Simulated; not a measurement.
The numbers below are computed, except where a source is named.
U10+, 82 electrons, occupied as [Hg] 6p2.

Level of theory: scalar-relativistic Kohn-Sham, SCAN, spin-polarised, spherical densities, finite nucleus; open shells are filled with parallel spins first (spin-orbit coupling, left out, can overturn this in heavy ions); meta-GGA in the generalised Kohn-Sham scheme; Fermi nuclear charge, rms radius 5.8571 fm (a radial shooting solver on a logarithmic mesh with Libxc functionals).

Energy parts (hartree):
total: -27942.3513
kinetic: 32822.2517
electron-nucleus: -70253.0046
Hartree: 9956.4437
exchange-correlation: -468.0422

Orbitals (lengths in bohr, moments of r in powers of bohr; r(90%) holds 90 % of the orbital's charge):
orbital  occ.  eigenvalue (hartree)      <r^2>  r(90%)       <r^4>   <1/r>
1s up       1             -4269.992  0.0002620  0.0253   1.962e-07   122.6
1s down     1             -4269.987  0.0002620  0.0253   1.962e-07   122.6
2s up       1             -804.1499   0.003910  0.0895  0.00002683   28.92
2s down     1             -804.1468   0.003910  0.0895  0.00002683   28.92
2p up       3             -669.2831   0.003496  0.0874  0.00002442   24.16
2p down     3             -669.2786   0.003496  0.0874  0.00002442   24.16
3s up       1             -207.6775    0.02502   0.217   0.0009448   10.67
3s down     1             -207.6738    0.02502   0.217   0.0009447   10.67
3p up       3             -170.0710    0.02684   0.227    0.001128   9.325
3p down     3             -170.0668    0.02684   0.227    0.001128   9.325
3d up       5             -137.2523    0.02239   0.214   0.0008739   8.643
3d down     5             -137.2476    0.02239   0.214   0.0008739   8.643
4s up       1             -57.21272     0.1155   0.457     0.01905   4.651
4s down     1             -57.20819     0.1155   0.457     0.01905   4.650
4p up       3             -44.87232     0.1346   0.497     0.02641   4.099
4p down     3             -44.86825     0.1346   0.497     0.02640   4.099
4d up       5             -32.36721     0.1471   0.529     0.03330   3.702
4d down     5             -32.36129     0.1471   0.529     0.03330   3.702
4f up       7             -19.16819     0.1467   0.548     0.03837   3.356
4f down     7             -19.16015     0.1467   0.548     0.03836   3.357
5s down     1             -16.79744     0.4948   0.938      0.3410   2.094
5s up       1             -16.79673     0.4932   0.936      0.3392   2.099
5p down     3             -12.95953     0.6197    1.05      0.5422   1.822
5p up       3             -12.95286     0.6196    1.06      0.5436   1.825
5d up       5              -8.82212     0.8356    1.24       1.029   1.538
5d down     5              -8.81265     0.8282    1.24       1.006   1.543
6s up       1              -6.46460      1.999    1.87       5.412  0.9885
6s down     1              -6.34216      1.967    1.85       5.245   1.003
6p up       2              -5.28756      2.546    2.11       8.766  0.8650

The highest occupied level is 6p up at -143.88 eV. The spin density at the nucleus is -33.48 e/bohr^3 (1s -2.59, 2s 1.08, 3s 5.15, 4s 8.03, 5s 29.83, 6s -74.99). The density falls to 0.001 e/bohr^3 at r = 2.74 bohr. The electron density at the nucleus is 6.764e+06 e/bohr^3 (large components only).

Empty levels of this run are not shown, since the potential may be unsettled where no density lies.

Run time: the calculation behind this needed 0.37 s of wall time on one thread (processor not recorded).
